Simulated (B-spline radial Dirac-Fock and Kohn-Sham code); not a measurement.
**Form factor and incoherent scattering function of Ac⁸⁷⁺**

System: Ac⁸⁷⁺, 1s2.

The run's input, task.json:

```json
{"items": [{
  "Z": 89,
  "q": 87,
  "cfg": [[1, 0, 2]],
  "A": 227,
  "rrms": 5.6697,
  "do": ["scatter"],
  "s": [0.0, 0.04, 0.05, 0.06, 0.07, 0.09, 0.1, 0.13, 0.16, 0.19, 0.24, 0.29, 0.35, 0.44, 0.53, 0.65, 0.8, 0.98, 1.21, 1.48, 1.81, 2.22, 2.73],
  "pz": [0, 0.1, 0.2, 0.3, 0.4, 0.5, 0.6, 0.8, 1.0, 1.2, 1.4, 1.6, 1.8, 2.0, 2.5, 3.0, 4.0, 5.0, 7.0, 10.0, 15.0, 20.0, 30.0, 40.0, 60.0, 100.0],
  "hv_scatter": [1000, 5000, 8047.8, 10000, 20000, 30000, 50000, 200000]
}]}
```

Launch: `python xray_run.py task.json out`

Level of theory: relativistic Hartree-Fock (Dirac-Fock) wave functions, averaged over the configuration; a radial B-spline solver. f₀ is the Fourier transform of the spherical electron density, S the Waller-Hartree incoherent function, and s = sin θ/λ. The electron scattering factor follows from the Mott-Bethe formula f_e = 0.023934 Å⁻¹·(Z − f₀)/s².

| s (Å⁻¹) | f₀ | S | f_e (Å) |
| --- | --- | --- | --- |
| 0 | 2.000 | 0.000 | – |
| 0.04 | 2.000 | 0.000 | 1301.411 |
| 0.05 | 2.000 | 0.000 | 832.903 |
| 0.06 | 2.000 | 0.000 | 578.405 |
| 0.07 | 2.000 | 0.000 | 424.951 |
| 0.09 | 2.000 | 0.000 | 257.069 |
| 0.1 | 2.000 | 0.000 | 208.226 |
| 0.13 | 2.000 | 0.000 | 123.211 |
| 0.16 | 2.000 | 0.000 | 81.338 |
| 0.19 | 2.000 | 0.000 | 57.680 |
| 0.24 | 2.000 | 0.000 | 36.150 |
| 0.29 | 2.000 | 0.001 | 24.759 |
| 0.35 | 1.999 | 0.001 | 16.998 |
| 0.44 | 1.999 | 0.002 | 10.756 |
| 0.53 | 1.999 | 0.002 | 7.413 |
| 0.65 | 1.998 | 0.004 | 4.929 |
| 0.8 | 1.997 | 0.005 | 3.254 |
| 0.98 | 1.996 | 0.008 | 2.168 |
| 1.21 | 1.994 | 0.012 | 1.422 |
| 1.48 | 1.991 | 0.018 | 0.951 |
| 1.81 | 1.986 | 0.027 | 0.636 |
| 2.22 | 1.980 | 0.041 | 0.423 |
| 2.73 | 1.969 | 0.061 | 0.279 |

f₀ starts at the number of electrons, 2. The sum of ⟨r²⟩ over the electrons is 0.0005679 bohr². For an ion f_e diverges as s goes to zero, because of the net charge.

Values without a named source are computed, but for edge energies of neutral atoms, which are taken from tables.
